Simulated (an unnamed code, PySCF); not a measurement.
C2H8O2Si, SMILES CO[SiH2]OC. Atoms are numbered in the order given.

```xyz
13

Si    -0.0538    -0.7620     0.4027
O      1.5269    -0.5828    -0.0376
C      2.1589     0.6725    -0.1569
O     -0.9936     0.0959    -0.6636
C     -2.2884     0.5818    -0.4125
H     -0.3099    -0.2104     1.7711
H     -0.3292    -2.2195     0.3560
H      3.1970     0.5135    -0.4865
H      1.6475     1.3109    -0.8981
H      2.1816     1.2094     0.8100
H     -2.3794     1.0154     0.6015
H     -2.5223     1.3705    -1.1447
H     -3.0476    -0.2150    -0.5147
```
Charge 0, spin multiplicity 1.

Coordinates come from a ωB97X-D3(BJ)/def2-SVP optimisation. Other conformers were not sampled.

Two levels are set side by side: PBE-D3(BJ)/def2-SVP (unnamed code) and ωB97X-D3(BJ)/def2-SVP (PySCF). Each level has its own optimised geometry; the coordinates shown are those of the second. Frequencies come from the Hessian of PySCF at each geometry. Differences are taken from unrounded values.

| quantity | ωB97X-D3(BJ) |
|---|---|
| mean bond length (Å) | 1.311 |
| bond Si1–O2 (Å) | 1.651 |
| bond Si1–O4 (Å) | 1.660 |
| bond O2–C3 (Å) | 1.410 |
| bond O4–C5 (Å) | 1.406 |
| bond Si1–H6 (Å) | 1.498 |
| bond Si1–H7 (Å) | 1.484 |
| bond C3–H8 (Å) | 1.101 |
| bond C3–H9 (Å) | 1.104 |
| bond C3–H10 (Å) | 1.106 |
| bond C5–H11 (Å) | 1.107 |
| bond C5–H12 (Å) | 1.101 |
| bond C5–H13 (Å) | 1.105 |
| highest harmonic wavenumber (cm⁻¹) | 3159 |
| mean harmonic wavenumber (cm⁻¹) | 1372 |
| zero-point energy (kcal/mol) | 64.73 |

What does PBE-D3(BJ) give, and how far is it from ωB97X-D3(BJ)? (Estimate from the structure and the level; the computed values follow.)


```
quantity                            PBE-D3(BJ)  PBE-D3(BJ) minus ωB97X-D3(BJ)
----------------------------------  ----------  -----------------------------
mean bond length (Å)                     1.321                          0.010
bond Si1–O2 (Å)                          1.674                          0.023
bond Si1–O4 (Å)                          1.674                          0.014
bond O2–C3 (Å)                           1.413                          0.002
bond O4–C5 (Å)                           1.413                          0.007
bond Si1–H6 (Å)                          1.512                          0.014
bond Si1–H7 (Å)                          1.489                          0.005
bond C3–H8 (Å)                           1.110                          0.009
bond C3–H9 (Å)                           1.114                          0.010
bond C3–H10 (Å)                          1.116                          0.010
bond C5–H11 (Å)                          1.116                          0.009
bond C5–H12 (Å)                          1.114                          0.013
bond C5–H13 (Å)                          1.110                          0.005
highest harmonic wavenumber (cm⁻¹)        3032                           -127
mean harmonic wavenumber (cm⁻¹)           1316                            -56
zero-point energy (kcal/mol)             62.10                          -2.62
```

GGA bonds tend to be longer and softer than those of functionals with exact exchange. Differences between two approximate levels are no errors against the true value.
